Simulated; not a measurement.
Two isomers of C4H6F4: A = `FC[C@@H](F)[C@H](F)CF`, B = `CC(F)C(F)(F)CF`.

Computed with an electronic-structure code on PBE0-D4/def2-TZVP structures; ΔE is electronic, products minus reactants. CCSD(T)/CBS adds triple-zeta CCSD(T) − MP2 to the extrapolated MP2 energy (def2 sets, frozen cores). Functionals use def2-TZVPP. B3LYP here is the variant with VWN-RPA as its local correlation; programs differ in this. Each species was taken in one conformer, which may not be the lowest.

A:

```xyz
14

F    -1.150    1.797    2.125
C    -0.659    1.585    0.857
C    -0.321    0.128    0.681
F    -1.491   -0.610    0.638
C     0.494   -0.123   -0.569
F    -0.059    0.560   -1.639
C     0.582   -1.587   -0.907
F     1.545   -1.785   -1.870
H    -1.416    1.888    0.132
H     0.239    2.197    0.725
H     0.249   -0.219    1.551
H     1.504    0.275   -0.419
H    -0.376   -1.945   -1.289
H     0.858   -2.162   -0.017
```

B:

```xyz
14

C    -1.845   -0.584    0.212
C    -0.483   -0.452   -0.412
F    -0.589    0.172   -1.643
C     0.485    0.373    0.426
F     0.671   -0.279    1.604
F    -0.053    1.586    0.718
C     1.826    0.636   -0.225
F     2.420   -0.557   -0.555
H    -2.299    0.397    0.354
H    -2.486   -1.181   -0.437
H    -1.769   -1.082    1.180
H    -0.018   -1.428   -0.577
H     2.461    1.170    0.486
H     1.681    1.229   -1.130
```

Task: Which is lower in electronic energy at CCSD(T)/CBS, and by how much? (Best estimate.)

Result: the program gave: B, by 52.8 kJ/mol.

Task: Give E(B) − E(A) in kJ/mol with PBE-D4, BLYP-D4, CCSD(T)/def2-SVP, B2PLYP, B3LYP-D4, CCSD/def2-TZVPP, CCSD(T)/def2-TZVPP. (Best estimate.)

Result: Computed: PBE-D4 -51.1, BLYP-D4 -47.7, CCSD(T)/def2-SVP -67.4, B2PLYP -50.6, B3LYP-D4 -49.4, CCSD/def2-TZVPP -52.2, CCSD(T)/def2-TZVPP -53.5. None reverses the order clearly.

Largest T1 diagnostic: 0.011.

From BLYP to BHLYP (50 % exact exchange), in def2-TZVPP and without D4, E(B) − E(A) moves by −5.1 kJ/mol. At CCSD(T), def2-SVP lies −14.6 kJ/mol from the extrapolated value and def2-TZVPP −0.7 kJ/mol.

Wall-clock times of runs on species here (14 atoms): BLYP-D4/def2-TZVPP single point (2 runs), 12 to 15 s each; PBE0-D4/def2-TZVPP single point (2 runs), 12 to 15 s each; CCSD(T)/def2-SVP single point (2 runs), 14 to 16 s each; B3LYP-D4/def2-TZVPP single point (2 runs), 12 to 18 s each; CCSD(T)/def2-TZVPP single point (2 runs), 20 to 30 s each; PBE0-D4/def2-TZVP relaxation (2 runs), 24 to 37 s each. They ran on one NVIDIA H100 GPU, with 2 threads of AMD EPYC 7R13. The hosts and some GPUs were shared with other jobs. The program was a development build.
